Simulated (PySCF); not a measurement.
C3H7O, charge -1, singlet, geometry from GFN2-xTB; CCSD/3-21G (PySCF).

This input is right and runs as meant.

The PySCF input:
```python
from pyscf import gto, scf, cc

mol = gto.M(
    atom='''
O 
C  1 1.376639
C  1 1.476936 2 114.737426
C  2 1.533862 1 111.308120 3 180.000000
H  2 1.116551 1 111.075586 3 -58.737205
H  2 1.116551 5 105.806092 1 -120.638382
H  3 1.146902 1 105.068692 2 -53.384329
H  3 1.146902 7 101.620033 1 -109.282862
H  4 1.088324 2 109.644980 6 63.232894
H  4 1.088324 9 108.337563 2 -119.628973
H  4 1.091620 9 109.195304 10 -118.826630
''',
    basis='3-21g',
    charge=-1,
    verbose=4,
)

mf = scf.RHF(mol)
mf.kernel()

mycc = cc.CCSD(mf)
mycc.kernel()
print('E(CCSD) = %.10f' % mycc.e_tot)
```

It converges to -191.75850 Eh.

Edit:
```diff
     basis='3-21g',
-    charge=-1,
 )
```

Question: What does the program do after this edit?

Answer: The charge was left out. The program stops before any SCF cycle: `RuntimeError: Electron number 33 and spin 0 are not consistent`.

Edit:
```diff
 mycc = cc.CCSD(mf)
+mycc.max_cycle = 3
 mycc.kernel()
```

Question: Predict the outcome of the edited job.

Answer: mycc.max_cycle is too small. The run doesn't converge: `CCSD not converged`.

Edit:
```diff
 H  3 1.146902 7 101.620033 1 -109.282862
-H  4 1.088324 2 109.644980 6 63.232894
+H  11 1.088324 2 109.644980 6 63.232894
 H  4 1.088324 9 108.337563 2 -119.628973
```

Question: Predict the outcome of the edited job.

Answer: Row 9 of the Z-matrix refers to an atom that comes later. The program stops before any SCF cycle: `IndexError: list index out of range`.

Edit:
```diff
 ''',
-    basis='3-21g',
+    basis='3-2g',
     charge=-1,
```

Question: What happens when this is run?

Answer: The basis name is misspelt as 3-2g. The program stops before any SCF cycle: `pyscf.lib.exceptions.BasisNotFoundError: 3-2g`.
